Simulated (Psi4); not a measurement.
CuF, charge -1, doublet, at a GFN2-xTB geometry (such geometries of metal compounds can be far from the true shape) (the multiplicity is a formal guess) (a gas-phase anion, which may not be bound at this level).

Here is a job for Psi4.
```
memory 2 GB

molecule {
-1 2
  Cu   -0.00000000   -0.00000000   -0.36514890
  F     0.00000000    0.00000000    1.17659091
}

set basis cc-pvdz
set reference uks

energy('tpss')
print_variables()
```

Task: What does this run give for the nuclear repulsion energy, number of basis functions, <S^2>, total energy?

Result: 
```json
{
  "nuclear_repulsion_energy": "89.5840 Eh",
  "number_of_basis_functions": "57",
  "<S^2>": "0.755",
  "total_energy": "-1740.4423 Eh"
}
```

A gas-phase anion may not be bound at this level; its values then depend on the basis.

These values belong to the state on which the SCF converged, which isn't shown to be the lowest.

Task: Roughly what does it cost on one core?

Result: around 10 core-seconds (rough).
